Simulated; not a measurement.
A geometry optimisation was started from the structure below. Cl4HSi2 (intended: SMILES Cl[Si](Cl)[SiH](Cl)Cl), torsions set: Cl1-Si2-Si4-Cl5 = 180 deg.

```xyz
7

Cl     2.0896    -1.8778    -0.3346
Si     1.2551    -0.2846     0.6223
Cl     2.3662     1.3352     0.0854
Si    -0.9846    -0.0491     0.0961
Cl    -1.6427     1.5645     1.1242
Cl    -1.0576     0.3759    -1.8827
H     -2.0262    -1.0641     0.2895
```
Charge 0, spin multiplicity 2.

Method: B3LYP (VWN5)/def2-TZVP, unrestricted.

After 10 energy evaluations the energy has fallen by 4.77 kcal/mol and the intended bonds are there. The end point (C1): minimum. The set torsions now read 177°.

Final geometry:
Bonds (Å): Cl1–Si2 2.073, Si2–Cl3 2.068, Si2–Si4 2.377, Si4–Cl5 2.059, Si4–Cl6 2.059, Si4–H7 1.475; angles (°): Cl1–Si2–Cl3 109.4, Cl1–Si2–Si4 108.1, Cl3–Si2–Si4 110.1, Si2–Si4–Cl5 107.6, Si2–Si4–Cl6 112.4, Si2–Si4–H7 110.2, Cl5–Si4–Cl6 110.0, Cl5–Si4–H7 108.3, Cl6–Si4–H7 108.2.

At the end point <S²> = 0.75. Bonds are judged by distance (1.2 times the sum of covalent radii, 1.32 for bridging hydrogen, 1.5 where pieces are held stiffly; atoms across a flat four-ring of two O, N, S or halogen bridges, and doubly bridged s-block atoms, are not joined).
